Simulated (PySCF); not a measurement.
Estimate the missing entries of this data sheet.

In(NCMe)2H3, C4H9InN2.
SMILES: `[H][In]([H])([H])(<-[N]#CC)<-[N]#CC`

```csv
property,level,value
"rotational constants A, B, C",PBE0-D3(BJ)/def2-SVP,"32.263, 0.362, 0.362 GHz"
dipole moment,CAM-B3LYP/def2-SVPD,0.09 D
HOMO energy,CAM-B3LYP/def2-SVPD,?
LUMO energy,CAM-B3LYP/def2-SVPD,0.72 eV
lowest singlet excitation,TDDFT CAM-B3LYP/def2-SVPD,"6.48 eV (191 nm, f = 0.113)"
strongest line among the 10 lowest singlet transitions,TDDFT CAM-B3LYP/def2-SVPD,?
lowest triplet excitation (Tamm–Dancoff),TDA CAM-B3LYP/def2-SVPD,6.12 eV
static isotropic polarisability,CAM-B3LYP/def2-SVPD,?
vertical ionisation energy,ΔSCF CAM-B3LYP/def2-SVPD,8.67 eV
13C chemical shifts (computed TMS as zero) by class,GIAO KT2/pcSseg-1 (def2-TZVP on In),?
1H chemical shifts (computed TMS as zero) by class,GIAO KT2/pcSseg-1 (def2-TZVP on In),?
"isotropic shieldings of nuclei other than C and H, by class",GIAO KT2/pcSseg-1 (def2-TZVP on In),?
```

Gas-phase values; electronic properties from PySCF, density fitting. Isolated species at its PBE0-D3(BJ)/def2-SVP geometry, gas phase. Atoms past krypton carry effective core potentials; spin–orbit coupling is left out. Atoms bound to In lack the heavy atom's spin–orbit term in their shielding, so their NMR values are less reliable.

(1) What are the 1H chemical shifts (computed TMS as zero) by class?

(2) Give the strongest line among the 10 lowest singlet transitions.

(3) What is the static isotropic polarisability?

(4) What are the 13C chemical shifts (computed TMS as zero) by class?

(5) What are the isotropic shieldings of nuclei other than C and H, by class?

(6) Give the HOMO energy.

Answers

(1) 4.85 (3 H), 1.89 (6 H) ppm.

(2) S9 at 6.99 eV (177 nm, f = 0.308).

(3) 107.6 au.

(4) 108.7 (2 C), 1.8 (2 C) ppm.

(5) 4 (2 N) ppm.

(6) -7.81 eV.

The vertical singlet–triplet gap S1 − T1 is 0.36 eV (TDDFT singlet less Tamm–Dancoff triplet). The principal polarisabilities are 89.4, 89.4 and 144.0 au; their mean is the isotropic value. No computed singlet falls in the visible range (750 to 380 nm, 1.65 to 3.26 eV); S1 lies 3.22 eV above its blue end.

For the TDDFT job (CAM-B3LYP/def2-SVPD), time: 5.4 min wall, 4.7 min CPU (with the writing of density and orbital grids); peak memory 1.3 GiB. Hardware: one thread of an AMD EPYC, no GPU, shared host.
